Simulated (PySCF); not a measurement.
Choosing a molecule for a target property.

Species are written as SMILES; each is one conformer at its optimised geometry, gas phase, non-relativistic unless stated. Electronic properties by PySCF.

The conformers computed, where there is a choice (atom-mapped SMILES and torsion angles):
- `[O:1]=[CH:2][c:3]1[cH:4][cH:5][cH:6][c:7]([F:8])[cH:9]1`: O1–C2–C3–C4 0°
- `[CH3:1][CH2:2]/[C:3]([F:4])=[P:5]/[CH2:6][C:7]([F:8])([F:9])[F:10]`: C1–C2–C3–F4 -179°, C3–P5–C6–C7 -95°, P5–C6–C7–F8 59°
- `[CH2:1]=[CH:2][C:3]([SiH3:4])([SiH3:5])[CH2:6][CH2:7][F:8]`: C1–C2–C3–Si4 91°, C2–C3–C6–C7 66°, C3–C6–C7–F8 75°
- `[CH3:1][S:2][Si@H:3]1[SiH2:4][Si@@H:5]([CH3:6])[SiH2:7]1`: C1–S2–Si3–Si4 -49°
- `[CH2:1]=[CH:2][S:3][SiH2:4][SiH2:5][SiH2:6][SiH3:7]`: C1–C2–S3–Si4 -2°, C2–S3–Si4–Si5 -174°, S3–Si4–Si5–Si6 40°, Si4–Si5–Si6–Si7 143°

Question: Wanted: HOMO–LUMO gap between 5.5 eV and 5.64 eV (PBE0/pcSseg-1) and smallest rotational constant above 0.8 GHz (GFN2-xTB), at GFN2-xTB geometries. Which candidate meets both?
A. `C=CC([SiH3])([SiH3])CCF`
B. `S(C)[Si@H]1[SiH2][Si@@H](C)[SiH2]1`
C. `[SiH2]([SiH2]SC=C)[SiH2][SiH3]`
D. `C(/P=C(\F)CC)C(F)(F)F`
E. `c1cc(C=O)cc(c1)F`

Answer: E. Computed values:
```csv
species,HOMO–LUMO gap,smallest rotational constant
S(C)[Si@H]1[SiH2][Si@@H](C)[SiH2]1,4.67 eV,0.680 GHz
[SiH2]([SiH2]SC=C)[SiH2][SiH3],5.37 eV,0.320 GHz
c1cc(C=O)cc(c1)F,5.58 eV,0.860 GHz
C(/P=C(\F)CC)C(F)(F)F,5.70 eV,0.569 GHz
C=CC([SiH3])([SiH3])CCF,7.08 eV,0.958 GHz
```

Cost: 5 timed runs behind this (PBE0/pcSseg-1 NMR shielding; inputs of 14 to 21 atoms) took 22 to 87 s of wall time each (median 45 s), on one thread of Arm Neoverse N1 or Arm Neoverse V2 (where recorded). Some hosts were shared, so the times are rough.
